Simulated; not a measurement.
No, 102 electrons, occupied as [Rn] 5f14 7s2. Calculated with a radial shooting solver on a logarithmic mesh with Libxc functionals: scalar-relativistic Kohn-Sham, PBE, spin-unpolarised, spherical densities, point nucleus.

Unscreened Slater integrals over Kohn-Sham orbitals (cm^-1).

\begin{tabular}{lr}
integral & value \\ \hline
F0(7s,7s) & 52763 \\
F0(7s,5f) & 67954 \\
G3(7s,5f) & 3050.8 \\
F0(7s,6p) & 66033 \\
G1(7s,6p) & 6439.3 \\
F0(7s,6s) & 67442 \\
G0(7s,6s) & 2035.3 \\
F0(5f,5f) & 190790 \\
F2(5f,5f) & 93181 \\
F4(5f,5f) & 60539 \\
F6(5f,5f) & 44373 \\
F0(5f,6p) & 144950 \\
F2(5f,6p) & 61118 \\
G2(5f,6p) & 38725 \\
G4(5f,6p) & 28448 \\
F0(5f,6s) & 173280 \\
G3(5f,6s) & 52312 \\
F0(6p,6p) & 126430 \\
F2(6p,6p) & 68576 \\
F0(6p,6s) & 140830 \\
G1(6p,6s) & 83451 \\
F0(6s,6s) & 163980 \\
\end{tabular}

The calculation behind this took 0.21 s of wall time on one thread (processor not recorded).
